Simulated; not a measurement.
Reactions of `OB(O)O[SiH3]`.

Isolated molecules relaxed with PBE0-D4/def2-TZVP; ΔE leaves out vibrations. CCSD(T)/CBS is the MP2 limit (def2-TZVPP, def2-QZVPP) plus CCSD(T) − MP2 in def2-TZVPP, frozen cores. This one scheme is used for every species. Functionals use def2-TZVPP. def2 core potentials past Kr. For Ge, Se, Sn outer-core shells are correlated without core-valence functions, which leaves a few kJ/mol of doubt a bond. Scalar relativity is left out up to krypton. Each species was taken in one conformer, which may not be the lowest.

```csv
reaction,PBE0-D4 (kJ/mol),r2SCAN-D4 (kJ/mol)
`OB(O)O[SiH3]` + H₂S → `OB(O)S` + silanol,70,73
`OB(O)O[SiH3]` + `[OH][Al]([SH])[AlH][F]` → `O[B](O[SiH3])[AlH][F]` + `[OH][Al]([OH])[SH]`,54,44
`OB(O)O[SiH3]` + `C[O][Sn]([F])([F])[F]` → `COB(O)O[SiH3]` + `[OH][Sn]([F])([F])[F]`,8,8
`OB(O)O[SiH3]` + `NB[SeH]` → `[SiH3]NB[SeH]` + `OB(O)O`,43,48
`OB(O)O[SiH3]` + HCl → `OB(O)Cl` + silanol,40,42
`OB(O)O[SiH3]` + `[F][GeH]([F])[O][SiH3]` → `OB(O[SiH3])O[SiH3]` + `[OH][GeH]([F])[F]`,18,19
`OB(O)O[SiH3]` + `O=C[SiH2]F` → `OB(O)[SiH2]F` + `O=CO[SiH3]`,90,94
```

(1) Give the CCSD(T)/CBS values in the same order. (An estimate is asked.)

Largest T1 diagnostic: 0.016, for `O=CO[SiH3]`.

Results:

(1) The calculation gave: 76, 45, 9, 45, 46, 22, 108 kJ/mol.

Wall-clock times of runs on species here: PBE0-D4/def2-TZVP vibrational analysis (15 runs), 1.5 s to 4 min each. They ran on 2 to 4 threads of various AMD EPYC, Arm Neoverse and Intel Xeon processors (where recorded). Some shared hosts; development build.
